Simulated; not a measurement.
Compare A (`CC(F)C(F)(F)CF`) with its isomer B (`FCC(CF)C(F)F`).

Computed with an electronic-structure code on PBE0-D4/def2-TZVP structures; ΔE is electronic, products minus reactants. CCSD(T)/CBS is the MP2 limit (def2-TZVPP, def2-QZVPP) plus CCSD(T) − MP2 in def2-TZVPP, frozen cores. Functionals use def2-TZVPP. One conformer a species, not always the lowest.

A:

```xyz
14

C    -0.431   -0.274   -1.879
C    -0.029    0.460   -0.629
F    -0.979    1.420   -0.322
C     0.097   -0.449    0.587
F     1.092   -1.340    0.336
F    -1.045   -1.162    0.768
C     0.375    0.268    1.891
F     1.518    1.019    1.770
H    -1.395   -0.765   -1.743
H    -0.505    0.432   -2.706
H     0.318   -1.027   -2.130
H     0.929    0.972   -0.751
H     0.516   -0.478    2.677
H    -0.463    0.924    2.131
```

B:

```xyz
14

F    -1.020   -0.352    2.168
C     0.093    0.034    1.443
C    -0.092   -0.376   -0.006
C    -1.237    0.384   -0.645
F    -1.485   -0.121   -1.909
C     1.185   -0.192   -0.795
F     1.619    1.096   -0.700
F     2.168   -0.981   -0.290
H     0.201    1.117    1.545
H     0.968   -0.455    1.875
H    -0.328   -1.445   -0.034
H    -0.995    1.446   -0.748
H    -2.144    0.274   -0.049
H     1.067   -0.429   -1.855
```

Task: Which isomer does CCSD(T)/CBS put lower? Give the gap. (Best estimate.)

Result: The calculation gave: A, by 17.7 kJ/mol.

Task: Give E(B) − E(A) in kJ/mol with MP2/def2-TZVPP, CCSD(T)/def2-TZVPP, HF/def2-TZVPP, LDA (SPW92), r2SCAN-D4, BLYP-D4, B2PLYP. (Estimate.)

Result: The calculation gave: MP2/def2-TZVPP 15.0, CCSD(T)/def2-TZVPP 16.6, HF/def2-TZVPP 17.8, LDA (SPW92) 23.5, r2SCAN-D4 23.3, BLYP-D4 17.4, B2PLYP 17.2. None reverses the order clearly.

Largest T1 diagnostic: 0.011.

Leaving LDA and LC-ωPBE aside and taking each functional with its dispersion term where it has one, the values, not all of them listed here, spread over 8.0 kJ/mol, from revPBE-D4 to B97M-V. LDA lies +5.7 kJ/mol from PBE without D4.

Wall times of runs on species here (14 atoms): BLYP-D4/def2-TZVPP single point (2 runs), 4.2 to 12 s each; revPBE-D4/def2-TZVPP single point (2 runs), 3.7 to 13 s each; PBE0-D4/def2-TZVPP single point (2 runs), 7.5 to 12 s each; B97M-V/def2-TZVPP single point (2 runs), 7.5 to 14 s each; PBE0-D4/def2-TZVP relaxation (2 runs), 15 to 24 s each; PBE0-D4/def2-TZVP vibrational analysis, 3.1 min. They ran on one NVIDIA H100 GPU, with 2 threads of AMD EPYC 7R13. The hosts and some GPUs were shared, so the times are rough. The program was a development build.
